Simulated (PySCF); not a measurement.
C3HF6, doublet, at a GFN2-xTB geometry. Base run: M062X/STO-3G (PySCF).

Geometry (Å):
```xyz
10

F      1.7746    -0.1357    -1.1266
C      1.2911     0.0652     0.1156
F      2.2669    -0.2787     0.9611
F      1.0939     1.3787     0.2416
C      0.0620    -0.7338     0.3638
C     -1.2779    -0.2275    -0.0346
F     -1.2593     0.4415    -1.1897
F     -1.7911     0.6100     0.8881
F     -2.1514    -1.2299    -0.1642
H      0.1446    -1.6966     0.8384
```
Charge 0, spin multiplicity 2.
Orbitals are unrestricted.
All else is at PySCF's defaults.
Base energy -703.81352 Eh.

Each row names what was changed in the base input (with any setting that the change needs).

| change | ΔE vs base (µEh) | grid points | electrons on the grid |
|---|---|---|---|
| base | 0.0 | 137736 | 73.00001 |
| grids.radi_method = delley | 12.2 | 146520 | 73.00001 |
| grids.prune = off | 1.0 | 218952 | 73.00001 |
| grids.level = 1 | 4041 | 49816 | 73.00011 |
| grids.radi_method = mura_knowles | 15.2 | 131688 | 73.00001 |
| grids.level = 7 | 161 | 843632 | 73.00000 |
| grids.prune = dft.gen_grid.treutler_prune | -15.5 | 120064 | 73.00001 |
| grids.becke_scheme = stratmann | 40.8 | 137736 | 72.99999 |
| grids.level = 5 | 180 | 415744 | 73.00000 |
| grids.atom_grid = (50, 194) | 1174 | 65824 | 73.00012 |
| grids.atom_grid = (99, 590) | 179 | 318832 | 73.00000 |

Open shells are given as the SCF converged; they aren't shown to be the lowest states, and a large step between rows can be another state.
